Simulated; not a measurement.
CH₇NSiZn (`C[SiH2][Zn][NH2]`) from Hartree–Fock to CCSD(T)

```xyz
11

C     0.0417    0.6554   -2.0193
Si    0.1892    1.1646   -0.2103
Zn   -0.0539   -0.6181    1.3064
N    -0.2190   -1.9358    2.5562
H     0.8084   -0.0763   -2.2829
H    -0.9336    0.2070   -2.2204
H     0.1593    1.5221   -2.6738
H    -0.8375    2.2121    0.0756
H     1.5122    1.8287   -0.0073
H    -1.1222   -2.2780    2.8464
H     0.4554   -2.6819    2.6295
```

The species carries charge 0 and has multiplicity 1. For Zn the d shell is correlated and the shells below it are frozen. Scalar relativity is left out up to krypton. Geometry: relaxed with PBE0-D4/def2-TZVP. It is one conformer, not always the lowest. Frozen core, restricted reference, the Gaussian-basis code of the program.

| basis | HF (Eh) | MP2 corr. | CCSD corr. | (T) | CCSD(T) total |
| --- | --- | --- | --- | --- | --- |
| def2-SVP | -2162.72456 | -0.72900 | -0.75455 | -0.02085 | -2163.49996 |
| def2-TZVPP | -2163.18717 | -1.03997 | -1.03217 | -0.03629 | -2164.25563 |
| def2-QZVPP | -2163.24278 | -1.11290 | – | – | – |

Wall-clock times of runs on this molecule (11 atoms): PBE0-D4/def2-SVP single point, 2.8 s; PBE0-D4/def2-TZVPP single point, 7.5 s; PBE0-D4/def2-TZVP relaxation, 2.9 min; PBE0-D4/def2-TZVP vibrational analysis, 4.9 min. They ran on 4 threads of Intel Xeon at 2.5 GHz. The hosts were shared, and the program was a development build.
